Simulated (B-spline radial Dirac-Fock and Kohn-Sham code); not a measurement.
# Subshell cross sections of Fm⁵⁺, photon energy 1940 eV

System: the Fm⁵⁺ ion, configuration 1s2 2s2 2p6 3s2 3p6 3d10 4s2 4p6 4d10 4f14 5s2 5p6 5d10 5f9 6s2 6p6.

Level of theory: Dirac-Hartree-Slater photoionisation with all multipoles and Dirac-Fock thresholds; a radial finite-basis atomic code. The asymmetry parameter β is from the dipole term alone. Kinetic energies are from the vacuum level. Open shells are spread statistically over j, without multiplet splitting.

The last column is dσ/dΩ = σ/(4π) · [1 − (β/2) P₂(cos θ)] at θ = 90° from the beam of unpolarised light.

| subshell | electrons | binding (eV) | kinetic (eV) | σ (kb) | β | dσ/dΩ (kb/sr) |
| --- | --- | --- | --- | --- | --- | --- |
| N2 (4p1/2) | 2 | 1838.0 | 102.0 | 14.9 | -0.21 | 1.12 |
| N3 (4p3/2) | 4 | 1462.9 | 477.1 | 88.7 | 0.66 | 8.23 |
| N4 (4d3/2) | 4 | 1150.1 | 789.9 | 128 | 0.57 | 11.6 |
| N5 (4d5/2) | 6 | 1083.4 | 856.6 | 193 | 0.95 | 19.0 |
| N6 (4f5/2) | 6 | 669.8 | 1270.2 | 227 | 0.93 | 22.3 |
| N7 (4f7/2) | 8 | 651.9 | 1288.1 | ? | ? | ? |
| O1 (5s) | 2 | 534.8 | 1405.2 | 7.82 | 1.39 | 0.839 |
| O2 (5p1/2) | 2 | 450.7 | 1489.3 | 6.87 | 1.29 | 0.723 |
| O3 (5p3/2) | 4 | 354.7 | 1585.3 | 26.6 | 1.25 | 2.78 |
| O4 (5d3/2) | 4 | 229.0 | 1711.0 | 29.4 | 1.06 | 2.95 |
| O5 (5d5/2) | 6 | 214.5 | 1725.5 | 42.7 | 1.32 | 4.52 |
| O6 (5f5/2) | 3.86 | 77.21 | 1862.8 | 16.7 | 1.10 | 1.69 |
| O7 (5f7/2) | 5.14 | 74.90 | 1865.1 | 20.8 | 1.11 | 2.12 |
| P1 (6s) | 2 | 132.7 | 1807.3 | 1.92 | 1.46 | 0.209 |
| P2 (6p1/2) | 2 | 103.4 | 1836.6 | 1.51 | 1.40 | 0.163 |
| P3 (6p3/2) | 4 | 84.59 | 1855.4 | 5.07 | 1.32 | 0.537 |

Task: What are σ and β for N7 (4f7/2)?

Result: σ = 287 kb, the largest of all subshells and 26 % of the total, and β = 0.96, which gives dσ/dΩ = 28.3 kb/sr.

Values without a named source are computed, but for edge energies of neutral atoms, which are taken from tables.
